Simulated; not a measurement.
Computed with an electronic-structure code on PBE0-D4/def2-TZVP structures; ΔE is electronic, products minus reactants. CCSD(T)/CBS adds triple-zeta CCSD(T) − MP2 to the extrapolated MP2 energy (def2 sets, frozen cores). DFT in def2-TZVPP. B3LYP here is the variant with VWN-RPA as its local correlation; programs differ in this. For Se, Ti outer-core shells are correlated without core-valence functions, which leaves a few kJ/mol of doubt a bond. Scalar relativity is left out up to krypton. One conformer a species, not always the lowest.

`C[Si](O)(S)Cl` + `[OH][Ti]([F])([Cl])[SeH]` → `C[O][Ti]([F])([Cl])[SeH]` + `O[SiH](S)Cl`  (substitution at a C–Si bond)

`C[Si](O)(S)Cl`:

```xyz
10

C     0.218   -1.211   -0.673
Si   -0.377    0.231    0.310
O    -0.708    1.421   -0.759
S     0.964    0.883    1.833
Cl   -2.062   -0.282    1.374
H    -0.538   -1.499   -1.407
H     0.419   -2.061   -0.020
H     1.136   -0.953   -1.206
H    -0.981    2.269   -0.402
H     1.929    1.202    0.951
```

`[OH][Ti]([F])([Cl])[SeH]`:

Z-matrix (Å, degrees):
```
Ti
F 1 1.747
Cl 1 2.195 2 109.1
O 1 1.752 2 113.1 3 -124.8
Se 1 2.412 2 108.9 3 120.5
H 4 0.958 1 145.3 2 -8.3
H 5 1.473 1 89.4 2 -51.6
```

`C[O][Ti]([F])([Cl])[SeH]`:

```xyz
10

C     0.856    0.767   -1.650
O     0.201    0.299   -0.511
Ti   -0.790   -0.256    0.789
F    -1.596    1.057    1.629
Cl   -2.289   -1.693    0.058
Se    0.793   -1.339    2.260
H     0.507    0.217   -2.528
H     0.654    1.833   -1.782
H     1.932    0.617   -1.534
H    -0.268   -1.502    3.270
```

`O[SiH](S)Cl`:

Z-matrix (Å, degrees):
```
Si
S 1 2.127
Cl 1 2.054 2 108.5
O 1 1.628 2 108.5 3 -122.4
H 1 1.471 2 114.2 3 119.7
H 2 1.343 1 93.9 3 -32.2
H 4 0.960 1 118.1 2 53.6
```

| level | ΔE (kcal/mol) | difference from CCSD(T)/CBS |
| --- | --- | --- |
| PBE-D4 | 21.3 | -0.4 |
| r2SCAN-D4 | 22.3 | 0.6 |
| PBE0-D4 | 22.0 | 0.3 |
| B3LYP-D4 | 20.4 | -1.3 |
| ωB97X-V | 21.3 | -0.4 |
| ωB97M-V | 22.9 | 1.2 |
| B2PLYP | 19.8 | -1.9 |
| PBE | 20.6 | -1.1 |
| r2SCAN | 22.2 | 0.5 |
| PBE0 | 21.5 | -0.2 |
| B3LYP | 19.2 | -2.5 |
| HF/def2-TZVPP | 18.3 | -3.4 |
| MP2/def2-TZVPP | 21.7 | 0.0 |
| SCS-MP2/def2-TZVPP | 20.0 | -1.7 |
| CCSD/def2-TZVPP | 21.0 | -0.7 |
| CCSD(T)/def2-TZVPP | 20.7 | -1.0 |
| HF/def2-QZVPP | 18.3 | -3.4 |
| MP2/def2-QZVPP | 22.3 | 0.6 |
| SCS-MP2/def2-QZVPP | 20.7 | -1.0 |
| HF/CBS(def2) | 18.3 | -3.4 |
| MP2/CBS(def2) | 22.7 | 1.0 |
| CCSD/CBS(def2) | 22.0 | 0.3 |
| CCSD(T)/CBS | 21.7 | 0 |

Largest T1 diagnostic among the species: 0.023, so the coupled-cluster value is less sure than usual.

In def2-TZVPP, CCSD(T) changes the Hartree–Fock value by +2.4 kcal/mol (the triples alone add −0.3 kcal/mol) and MP2 changes it by +3.4 kcal/mol. From PBE to PBE0 (25 % exact exchange), in def2-TZVPP and without D4, ΔE moves by +0.8 kcal/mol.

CCSD(T)/CBS has its own doubt, a few kJ/mol and more with outer-core shells, so smaller differences from it don't rank the levels.

Wall-clock times of runs on species here (7 to 10 atoms): PBE-D4/def2-TZVPP single point (4 runs), 2.4 to 4.6 s each on 2 to 4 threads, plus one NVIDIA H100 GPU for one of the runs; B3LYP-D4/def2-TZVPP single point (4 runs), 4.4 to 12 s each on 2 to 4 threads, plus one NVIDIA H100 GPU for one of the runs; wB97X-V/def2-TZVPP single point (4 runs), 6 to 17 s each on 2 to 4 threads, plus one NVIDIA H100 GPU for one of the runs; wB97M-V/def2-TZVPP single point (4 runs), 7.5 to 24 s each on 2 to 4 threads, plus one NVIDIA H100 GPU for one of the runs; CCSD(T)/def2-TZVPP single point (4 runs), 17 s to 2.2 min each on 2 to 4 threads, plus one NVIDIA H100 GPU for 2 of the runs; PBE0-D4/def2-TZVP vibrational analysis, 1.8 min on 2 threads. They ran on various AMD EPYC and Arm Neoverse processors. The hosts and some GPUs were shared, and the program was a development build.
